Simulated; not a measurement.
Reaction 2 R1 → P1, each structure at its B3LYP-D3(BJ)/def2-TZVP stationary point, reached from a drawn start (curvature not checked).
R1, CH4 (SMILES C) (charge 0, multiplicity 1):
```xyz
5

C      0.000     0.000     0.000
H      0.629     0.629     0.629
H     -0.629    -0.629     0.629
H      0.629    -0.629    -0.629
H     -0.629     0.629    -0.629
```
P1, C2H8 (SMILES C.C) (charge 0, multiplicity 1):
```xyz
10

C     -0.0001     0.0000    -1.8343
H      0.0003    -0.0003    -2.9235
H      1.0260     0.0086    -1.4695
H     -0.5059    -0.8929    -1.4698
H     -0.5207     0.8846    -1.4703
C      0.0001     0.0000     1.8343
H     -0.0003    -0.0003     2.9235
H      0.5207     0.8846     1.4703
H     -1.0260     0.0086     1.4695
H      0.5059    -0.8929     1.4698
```

P less R. No zero-point or thermal terms. One arrangement of each flexible species, with no search for the lowest. No counterpoise correction.

Frozen-core correlation throughout.

Codes used: unnamed code (Gaussian basis) for Hartree–Fock, density functionals and correlated methods. No computed number here is a measurement.

Total energies in hartree:

```tsv
structure	PBE/def2-TZVPPD	B3LYP/def2-TZVPPD	CCSD(T)/aug-cc-pVTZ
R1	-40.464315	-40.539154	-40.440930
P1	-80.928771	-81.077672	-80.882870
```

Work out the reaction energy at each level in meV (1 hartree = 27211.38625 meV), and say how far PBE/def2-TZVPPD lies from CCSD(T)/aug-cc-pVTZ.


- PBE/def2-TZVPPD: (-80.928771) − 2 × (-40.464315) = -0.000141 hartree = -3.8 meV
- B3LYP/def2-TZVPPD: (-81.077672) − 2 × (-40.539154) = 0.000636 hartree = 17.3 meV
- CCSD(T)/aug-cc-pVTZ: (-80.882870) − 2 × (-40.440930) = -0.001010 hartree = -27.5 meV
PBE/def2-TZVPPD less CCSD(T)/aug-cc-pVTZ: 23.7 meV. CCSD(T)/aug-cc-pVTZ is the level counted from, the highest shown, and no exact or measured value.

The program is a first-principles code.
